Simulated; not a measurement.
Consider the formal exchange of groups at the Al–C bond: `N=[CH][AlH][F]` + `S[SiH2]CCl` → `[F][AlH][CH2][SiH2]S` + `N=CCl`.

Isolated molecules relaxed with PBE0-D4/def2-TZVP; ΔE leaves out vibrations. CCSD(T)/CBS adds triple-zeta CCSD(T) − MP2 to the extrapolated MP2 energy (def2 sets, frozen cores). This one scheme is used for every species. One conformer a species, not always the lowest. Close contacts that the SMILES don't draw, and that count in the energies: S···Al 2.56 Å in `[F][AlH][CH2][SiH2]S`.

```csv
level,ΔE (kJ/mol)
HF/def2-TZVPP,-72.0
CCSD/CBS(def2),-91.2
```

What does CCSD(T)/CBS give? (Best estimate.)

The calculation gave: -95.5 kJ/mol. The listed levels differ from it by 23.5, 4.3 kJ/mol.

Largest T1 diagnostic among the species: 0.013.

The D4 term adds −7.3 kJ/mol with B3LYP and −3.7 kJ/mol with PBE0; it sums over pairs of atoms, weighted by their polarisabilities, and B3LYP, whose exchange is more repulsive, gets the larger term. In def2-TZVPP, CCSD(T) changes the Hartree–Fock value by −24.0 kJ/mol (the triples alone add −4.3 kJ/mol) and MP2 changes it by −31.9 kJ/mol.

B3LYP here is the variant with VWN-RPA as its local correlation; programs differ in this.

CCSD(T)/CBS has its own doubt, a few kJ/mol and more with outer-core shells, so smaller differences from it don't rank the levels.

Wall-clock times of runs on species here (5 to 11 atoms): PBE0-D4/def2-TZVPP single point (4 runs), 1.2 to 4.2 s each on 2 to 4 threads; PBE0-D4/def2-TZVP vibrational analysis (3 runs), 28 s to 2.8 min each on 2 threads. They ran on various Arm Neoverse and Intel Xeon processors. The hosts were shared, so the times are rough. The program was a development build.
